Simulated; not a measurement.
Reactions of `FC[SiH]1CC1`.

Isolated molecules relaxed with PBE0-D4/def2-TZVP; ΔE leaves out vibrations. CCSD(T)/CBS is the MP2 limit (def2-TZVPP, def2-QZVPP) plus CCSD(T) − MP2 in def2-TZVPP, frozen cores. This one scheme is used for every species. Functionals use def2-TZVPP. B3LYP here is the variant with VWN-RPA as its local correlation; programs differ in this. For Br outer-core shells are correlated without core-valence functions, which leaves a few kJ/mol of doubt a bond. Scalar relativity is left out up to krypton. One conformer a species, not always the lowest.

```tsv
reaction	ωB97X-V (eV)	CCSD/CBS(def2) (eV)	B3LYP-D4 (eV)	MP2/CBS(def2) (eV)	CCSD(T)/CBS(def2) (eV)
`FC[SiH]1CC1` + `[SiH3]C[SiH]1[AlH][SiH2]1` → `[SiH3]C[SiH]1CC1` + `FC[SiH]1[AlH][SiH2]1`	-0.01	0.00	0.00	0.01	0.00
`FC[SiH]1CC1` + `BCC(C)C` → `BC[SiH]1CC1` + `CC(C)CF`	-0.61	-0.60	-0.61	-0.69	-0.65
`FC[SiH]1CC1` + `O[SiH2][SiH3]` → `FCO[SiH2][SiH3]` + `C1C[SiH2]1`	0.20	0.28	0.23	0.32	0.28
`FC[SiH]1CC1` → `CC(C)[Si]F`	-1.74	-1.96	-1.89	-1.89	-1.93
`FC[SiH]1CC1` + `CB(O)O` → `CB(O)OCF` + `C1C[SiH2]1`	0.12	0.19	0.16	0.23	0.19
`FC[SiH]1CC1` + H₂S → `S[SiH]1CC1` + fluoromethane	-0.79	-0.82	-0.80	-0.90	-0.83
`FC[SiH]1CC1` + `[CH3][AlH][Br]` → `Br[SiH]1CC1` + `[CH3][AlH][CH2]F`	0.88	0.89	0.87	0.88	0.89
`FC[SiH]1CC1` + `CO[SiH2]Cl` → `Cl[SiH2][SiH]1CC1` + `COCF`	1.04	1.14	1.07	1.18	1.10
`FC[SiH]1CC1` + `FC(Cl)Cl` → `Cl[SiH]1CC1` + `FCC(F)Cl`	-1.68	-1.74	-1.63	-1.74	-1.71
`FC[SiH]1CC1` + HBr → `Br[SiH]1CC1` + fluoromethane	-1.15	-1.20	-1.14	-1.27	-1.19
```

Largest T1 diagnostic: 0.014, for `FC[SiH]1[AlH][SiH2]1`.

Wall-clock times of runs on species here (2 to 16 atoms): PBE0-D4/def2-TZVPP single point (26 runs), 0.25 to 6.5 s each; wB97X-V/def2-TZVPP single point (26 runs), 0.45 to 17 s each; PBE0-D4/def2-TZVP relaxation (26 runs), 0.6 s to 2.4 min each; PBE0-D4/def2-TZVP vibrational analysis (20 runs), 2.9 s to 7.6 min each. They ran on 2 to 4 threads of various AMD EPYC, Arm Neoverse and Intel Xeon processors (where recorded). Some hosts were shared, and the program was a development build.
